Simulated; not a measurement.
The numbers below are computed, except where a source is named.
Pu47+, configuration [Kr] 4d10 7f1 (not the ground configuration). Code: a radial shooting solver on a logarithmic mesh with Libxc functionals. Model: scalar-relativistic Kohn-Sham, PBE, spin-unpolarised, spherical densities, finite nucleus; Fermi nuclear charge, rms radius 5.8948 fm.

Unscreened Slater integrals over Kohn-Sham orbitals (hartree).

integral      value
F0(7f,7f)   0.70533
F2(7f,7f)   0.35965
F4(7f,7f)   0.25231
F6(7f,7f)   0.19672
F0(7f,4d)   0.99356
F2(7f,4d)   0.19367
F4(7f,4d)  0.091418
G1(7f,4d)  0.045939
G3(7f,4d)  0.045605
G5(7f,4d)  0.040912
F0(7f,4p)   0.99345
F2(7f,4p)   0.19456
G2(7f,4p)  0.050205
G4(7f,4p)  0.044496
F0(7f,4s)    1.0006
G3(7f,4s)  0.040181
F0(4d,4d)    2.9057
F2(4d,4d)    1.4782
F4(4d,4d)    1.0070
F0(4d,4p)    2.9020
F2(4d,4p)    1.4832
G1(4d,4p)    1.8444
G3(4d,4p)    1.1818
F0(4d,4s)    2.9808
G2(4d,4s)    1.4847
F0(4p,4p)    2.9069
F2(4p,4p)    1.5099
F0(4p,4s)    2.9837
G1(4p,4s)    1.9941
F0(4s,4s)    3.0709

Derived for the open shells (J is the average intra-shell exchange parameter used in DFT+U). 7f: F4/F2 = 0.702, F6/F2 = 0.547, J = (286 F2 + 195 F4 + 250 F6)/6435 = 0.03127 hartree.

Cost: the calculation behind this took 0.08 s of wall time on one thread (processor not recorded).
